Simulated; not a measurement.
Ag13+, 34 electrons, occupied as [Ar] 3d10 4s2 4p3.75 4d0.25 (fractional occupations, a model configuration).

Method: scalar-relativistic Kohn-Sham, BLYP, spin-polarised, spherical densities, finite nucleus; open shells are filled with parallel spins first (spin-orbit coupling, left out, can overturn this in heavy ions); Fermi nuclear charge, rms radius 4.5454 fm; computed with a radial shooting solver on a logarithmic mesh with Libxc functionals.

Energy parts (eV):
| part | energy |
|---|---|
| total | -143083.534 |
| kinetic | 148722.333 |
| electron-nucleus | -335567.396 |
| Hartree | 47558.642 |
| exchange-correlation | -3797.113 |

Orbitals (lengths in bohr, moments of r in powers of bohr; <r^-3> diverges for s and p1/2; r(90%) holds 90 % of the orbital's charge):
| orbital | occ. | eigenvalue (eV) | r(90%) | <r> | <r^-3> | <1/r> |
|---|---|---|---|---|---|---|
| 1s up | 1 | -25634.97 | 0.0558 | 0.03111 | - | 49.43 |
| 1s down | 1 | -25634.24 | 0.0558 | 0.03111 | - | 49.43 |
| 2s up | 1 | -4030.172 | 0.208 | 0.1349 | - | 11.24 |
| 2s down | 1 | -4029.654 | 0.208 | 0.1349 | - | 11.24 |
| 2p up | 3 | -3646.945 | 0.191 | 0.1176 | 3783 | 10.85 |
| 2p down | 3 | -3646.200 | 0.191 | 0.1176 | 3782 | 10.85 |
| 3s up | 1 | -973.0690 | 0.540 | 0.3667 | - | 3.967 |
| 3s down | 1 | -972.2369 | 0.539 | 0.3666 | - | 3.967 |
| 3p up | 3 | -847.0918 | 0.549 | 0.3651 | 685.6 | 3.783 |
| 3p down | 3 | -846.1518 | 0.548 | 0.3649 | 685.6 | 3.784 |
| 3d up | 5 | -649.3408 | 0.539 | 0.3416 | 94.31 | 3.564 |
| 3d down | 5 | -648.3623 | 0.538 | 0.3412 | 94.41 | 3.566 |
| 4s up | 1 | -355.5263 | 1.18 | 0.8286 | - | 1.683 |
| 4s down | 1 | -350.4493 | 1.18 | 0.8287 | - | 1.686 |
| 4p up | 3 | -314.0372 | 1.24 | 0.8674 | 155.5 | 1.579 |
| 4p down | 0.75 | -308.9896 | 1.25 | 0.8688 | 155.8 | 1.579 |
| 4d up | 0.25 | -250.5200 | 1.37 | 0.9335 | 19.15 | 1.414 |
| 4d down | 0 | -245.7562 | 1.38 | 0.9380 | 19.05 | 1.409 |
| 4f up | 0 | -184.6968 | 1.53 | 1.018 | 2.668 | 1.144 |
| 4f down | 0 | -180.4945 | 1.55 | 1.028 | 2.654 | 1.138 |
| 5s up | 0 | -180.7767 | 2.15 | 1.545 | - | 0.8973 |
| 5s down | 0 | -179.2825 | 2.16 | 1.558 | - | 0.8876 |
| 5p up | 0 | -164.1676 | 2.27 | 1.629 | 55.92 | 0.8467 |
| 5p down | 0 | -162.9120 | 2.29 | 1.643 | 54.89 | 0.8386 |
| 5d up | 0 | -138.5500 | 2.50 | 1.777 | 7.262 | 0.7719 |
| 5d down | 0 | -137.5911 | 2.52 | 1.790 | 7.213 | 0.7675 |

The highest occupied level is 4d up at -250.52 eV. The electron density at the nucleus is 1.496e+05 e/bohr^3 (large components only). The spin density at the nucleus is -3.198 e/bohr^3 (1s -2.301, 2s 0.330, 3s 0.439, 4s -1.667).

Timing: the calculation behind this took 0.21 s (wall time) on one thread (processor not recorded).
